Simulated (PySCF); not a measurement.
**Spinor energies of Bh⁹⁵⁺ (bohrium, charge +95)**

Start: [Ne] 3s2. Calculated with PySCF 2.14 in an uncontracted even-tempered set (17 s from 46 bohr⁻², ratio 2.4; 15 p from 60 bohr⁻², ratio 2.4; 4 d from 190 bohr⁻², ratio 2.6; 4 f from 290 bohr⁻², ratio 2.6): generalised Hartree-Fock with the X2C-1e Hamiltonian and a Gaussian nucleus; one run each with spin-orbit coupling (SO) switched off, then screened by Boettger's factors.

```tsv
spinor shell	electrons	ε, spin-free (eV)	ε, screened SO (eV)	weight of nominal j (screened SO)	rms radius, screened SO (bohr)
1s1/2	2	-180849.4	-180685.6	1.000	0.0118
2s1/2	2	-44219.1	-44176.9	1.000	0.0477
2p1/2	2	-36680.5	-43260.5	1.000	0.0392
2p3/2	4	-36680.5	-34690.9	1.000	0.0504
3s1/2	2	-17789.3	-17781.5	1.000	0.117
```

```csv
quantity,spin-free,screened SO
E (hartree),-27302.61250,-27499.32445
M_J,0,0
⟨J²⟩,0.000,0.000
⟨L²⟩,0.000,0.212
⟨S²⟩,0.000,0.212
```

Breit and QED terms are absent; they matter most for the inner s and p1/2 levels.

Densities and radii are taken from the X2C orbitals without a picture-change correction, which distorts them close to the nucleus.

Without spin-orbit coupling the j labels of p, d and f shells carry no meaning; the spin-free column gives the mean over the occupied spinors of each nl shell.
